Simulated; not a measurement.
The numbers below are computed, except where a source is named.
Task: The hassium ion Hs3+, 105 electrons, occupied as [Rn] 5f14 6d4 6f1 (not the ground configuration). Code: a radial shooting solver on a logarithmic mesh with Libxc functionals. Model: scalar-relativistic Kohn-Sham, r2SCAN, spin-polarised, spherical densities, finite nucleus; open shells are filled with parallel spins first (spin-orbit coupling, left out, can overturn this in heavy ions); meta-GGA in the generalised Kohn-Sham scheme; Fermi nuclear charge, rms radius 5.97 fm (estimated from 0.836 A^(1/3) + 0.57 fm). Some entries of the table are withheld. Estimate them.

orbital  occ.  eigenvalue (eV)  <r> (bohr)
1s down     1        -174336.9     0.01051
1s up       1        -174336.8     0.01051
2s up       1        -34931.42     0.04407
2s down     1        -34931.22     0.04407
2p up       3        -26918.85     0.04358
2p down     3        -26918.67     0.04358
3s up       1        -9305.261      0.1146
3s down     1        -9305.235      0.1146
3p up       3        -7150.012      0.1231
3p down     3        -7149.980      0.1231
3d up       5        -5733.475      0.1133
3d down     5        -5733.360      0.1133
4s up       1        -2631.891      0.2448
4s down     1        -2631.770      0.2448
4p up       3        -1931.898      0.2716
4p down     3        -1931.820      0.2716
4d up       5        -1389.824      0.2806
4d down     5        -1389.708      0.2806
4f up       7        -871.8742      0.2679
4f down     7        -871.7465      0.2679
5s up       1        -680.0094      0.4891
5s down     1        -679.6001      0.4892
5p up       3        -451.5927      0.5608
5p down     3        -451.2680      0.5610
5d up       5        -257.7056      0.6370
5d down     5        -257.4483      0.6370
6s up       1        -142.0583       1.030
6s down     1        -140.8380       1.021
6p up       3         -84.1607       1.284
6p down     3         -81.2790       1.263
5f up       7         -79.2477         (1)
5f down     7         -78.6252         (2)
6d up       4         -38.3870         (3)
7s up       0         -36.4565       2.318
6d down     0         -33.8141         (4)
7s down     0         -31.6432       2.367
7p up       0         -23.7985       3.050
6f up       1         -12.4284       3.808

Result: 
(1) 5f up <r> (bohr): 0.8010
(2) 5f down <r> (bohr): 0.7940
(3) 6d up <r> (bohr): 1.764
(4) 6d down <r> (bohr): 1.747

The run behind this took 0.26 s of wall time on one thread (processor not recorded).
